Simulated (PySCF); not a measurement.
Match the calculated data to a structure.

All candidates are C2H9NOSi2.

- 13C NMR: chemical shifts (computed TMS as zero) by class: 155.2 (1 C), 54.4 (1 C) ppm [GIAO PBE0/pcSseg-1]
- Rotational structure: rotational constants A, B, C: 3.104, 1.657, 1.196 GHz [GFN2-xTB]
- Dipole: 3.16 D [PBE0/def2-SVPD]
- 1H NMR: chemical shifts (computed TMS as zero) by class: 7.68 (1 H), 7.03 (1 H), 5.52 (2 H), 4.58 (1 H), 4.04 (2 H), 3.81 (2 H) ppm [GIAO PBE0/pcSseg-1]
- Triplet: lowest triplet excitation (Tamm–Dancoff): 4.25 eV [TDA PBE0/def2-SVPD]
- NMR, other nuclei: isotropic shieldings of nuclei other than C and H, by class: -120 (1 N), 329 (1 O), 386 (1 Si), 423 (1 Si) ppm [GIAO PBE0/pcSseg-1]

The electronic properties come from PySCF, for the isolated species, density fitting. Levels stand in brackets. Geometry: GFN2-xTB, one conformer, isolated molecule. Each NMR value is the plain mean over a class of atoms that symmetry, rotation or inversion makes alike.

Question: Which candidate is it?
A. `C=NC[SiH2][SiH2]O`
B. `CC(=O)N([SiH3])[SiH3]`
C. `C=N[SiH2][SiH2]OC`
D. `O[Si@H]1NCC[SiH2]1`
E. `C1OC[SiH2]N[SiH2]1`

Answer: A. It is `C=NC[SiH2][SiH2]O`. Numbering: `[CH2:1]=[N:2][CH2:3][SiH2:4][SiH2:5][OH:6]`. Its formula, C2H9NOSi2, gives 1 degree of unsaturation: 0 rings and 1 π bond in the structure found. 2 carbons fall into 2 classes; from least to most shielded: imine carbon [C1] (155.2 ppm), sp3 carbon bound to nitrogen [C3] (54.4 ppm). Hydrogen classes from least to most shielded: 1 H on an imine carbon, C1 (7.68 ppm), 1 H on an imine carbon, C1 (7.03 ppm), 2 H on an oxygen-bound silicon, Si5 (5.52 ppm), 1 H on a silanol oxygen, O6 (4.58 ppm), 2 H on an sp3 carbon bound to nitrogen, C3 (4.04 ppm, a mean of values up to 0.5 ppm apart in this geometry), 2 H on an SiH2 silicon, Si4 (3.81 ppm). The other shieldings belong to: -120 ppm, imine nitrogen [N2]; 329 ppm, silanol oxygen [O6]; 386 ppm, oxygen-bound silicon [Si5]; 423 ppm, SiH2 silicon [Si4]. The optimised geometry has point group C1 and is an asymmetric top.

The others, at the same levels:
- `C1OC[SiH2]N[SiH2]1` fails: it has 1 carbon class against 2; its computed 13C shifts are 63.1 (2 C) ppm, 1H shifts are 4.89 (4 H), 3.76 (4 H), -0.83 (1 H) ppm and smallest rotational constant is 1.447 GHz (against 1.196 GHz).
- `O[Si@H]1NCC[SiH2]1` fails: its computed 13C shifts are 43.6 (1 C), 11.7 (1 C) ppm, 1H shifts are 5.28 (1 H), 3.58 (1 H), 3.52 (1 H), 3.43 (1 H), 2.98 (1 H), 1.66 (1 H), 1.15 (1 H), 1.12 (1 H), 1.10 (1 H) ppm and rotational constant A is 3.403 GHz (against 3.104 GHz).
- `CC(=O)N([SiH3])[SiH3]` fails: its computed 13C shifts are 185.2 (1 C), 22.4 (1 C) ppm, 1H shifts are 4.63 (6 H), 2.33 (3 H) ppm and rotational constant A is 2.693 GHz (against 3.104 GHz).
- `C=N[SiH2][SiH2]OC` fails: its computed 13C shifts are 173.3 (1 C), 55.1 (1 C) ppm, 1H shifts are 8.74 (1 H), 8.57 (1 H), 5.50 (2 H), 5.30 (2 H), 3.64 (3 H) ppm and rotational constant A is 6.265 GHz (against 3.104 GHz).

Each candidate is one conformer, not necessarily the lowest. The conformers computed, where there is a choice (atom-mapped SMILES and torsion angles):
- `[CH2:1]=[N:2][CH2:3][SiH2:4][SiH2:5][OH:6]`: C1–N2–C3–Si4 -111°, N2–C3–Si4–Si5 -49°, C3–Si4–Si5–O6 21°, H–O6–Si5–Si4 0°
- `[CH3:1][C:2](=[O:3])[N:4]([SiH3:5])[SiH3:6]`: C1–C2–N4–Si5 180°
- `[CH2:1]=[N:2][SiH2:3][SiH2:4][O:5][CH3:6]`: C1–N2–Si3–Si4 -113°, N2–Si3–Si4–O5 167°, Si3–Si4–O5–C6 56°

The conformers of `O[Si@H]1NCC[SiH2]1` aren't listed.

Timing: 9 timed runs behind this (inputs of 15 atoms) took 16 to 66 s of wall time each (median 45 s), on one thread of Arm Neoverse N1 or Arm Neoverse V2 (where recorded). Of these: TDDFT PBE0/def2-SVPD, 25 s; PBE0/pcSseg-1 NMR shielding (5 runs), 16 to 45 s each. Each time covers all that its run computed. Some hosts were shared with other jobs.
